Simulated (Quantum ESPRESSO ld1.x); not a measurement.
The numbers below are computed, except where a source is named.
Problem. These are the eigenvalues of the occupied orbitals of an atom or ion with whole-number occupations (Ry). Code: ld1.x of Quantum ESPRESSO 7.5. Model: scalar-relativistic Kohn-Sham, LDA (Slater exchange, VWN5 correlation), spin-polarised, spherical densities, point nucleus.

orbital  eigenvalue
1s up      -9251.49
1s down    -9251.48
2s up      -1769.37
2s down    -1769.37
2p up      -1455.82
2p down    -1455.81
3s up      -467.923
3s down    -467.917
3p up      -381.634
3p down    -381.629
3d up      -310.762
3d down    -310.756
4s up      -137.616
4s down    -137.608
4p up      -109.444
4p down    -109.435
4d up      -82.5117
4d down    -82.5022
4f up      -54.4621
4f down    -54.4525
5s up      -47.4000
5s down    -47.3803
5p up      -38.2892
5p down    -38.2625
5d up      -28.9490
5d down    -28.9062
6s up      -22.1390

Which element is it, and in what charge state? The configuration may be excited. Open shells, if any, are filled with parallel spins first.

Solution. Z = 95, americium, charge +16: Am16+ in [Xe] 4f14 5d10 6s1. The list shows which subshells hold electrons but not how many an open one holds; the 1s level, -4625.7 hartree, gives Z - s = 96.2 by -(Z - s)^2/2, which with screening and relativity narrows Z to a few neighbours, and the depths of the outer levels then fix element, charge and occupations together.

Timing: the calculation behind this took 1.1 s of wall time on one thread (processor not recorded).
